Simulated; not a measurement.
Consider the formal exchange of groups at the Si–Al bond: `C[SiH](C)[AlH][NH2]` + `[AlH2][Cl]` → `C[SiH](C)[AlH][Cl]` + `[NH2][AlH2]`.

Isolated molecules relaxed with PBE0-D4/def2-TZVP; ΔE leaves out vibrations. CBS: MP2 limit from def2 TZ/QZ plus the TZ coupled-cluster correction, frozen cores. This one scheme is used for every species. DFT in def2-TZVPP. B3LYP here is the variant with VWN-RPA as its local correlation; programs differ in this. One conformer a species, not always the lowest.

Problem. Is it downhill or uphill in electronic energy at CCSD(T)/CBS, and by how much? (An estimate is asked.)

Solution. Computed: Downhill: ΔE = -4.5 kJ/mol.

Problem. What do these levels give: PBE0-D4, B3LYP-D4, B2PLYP, r2SCAN, PBE0, HF/def2-TZVPP, MP2/def2-TZVPP, SCS-MP2/def2-TZVPP, CCSD(T)/def2-TZVPP, MP2/def2-QZVPP, SCS-MP2/def2-QZVPP, HF/CBS(def2)? (Best estimate.)

Solution. The program gave: PBE0-D4 -5.7, B3LYP-D4 -5.8, B2PLYP -5.2, r2SCAN -5.4, PBE0 -5.6, HF/def2-TZVPP -5.4, MP2/def2-TZVPP -4.8, SCS-MP2/def2-TZVPP -4.6, CCSD(T)/def2-TZVPP -4.3, MP2/def2-QZVPP -4.9, SCS-MP2/def2-QZVPP -4.7, HF/CBS(def2) -5.3 kJ/mol.

Largest T1 diagnostic among the species: 0.011.

Wall-clock times of runs on species here (4 to 15 atoms): PBE0-D4/def2-TZVPP single point (4 runs), 0.5 to 4.9 s each; CCSD(T)/def2-TZVPP single point (4 runs), 0.85 s to 21 min each. They ran on 2 to 4 threads of Arm Neoverse V1 (where recorded). Some hosts were shared, so the times are rough. The program was a development build.
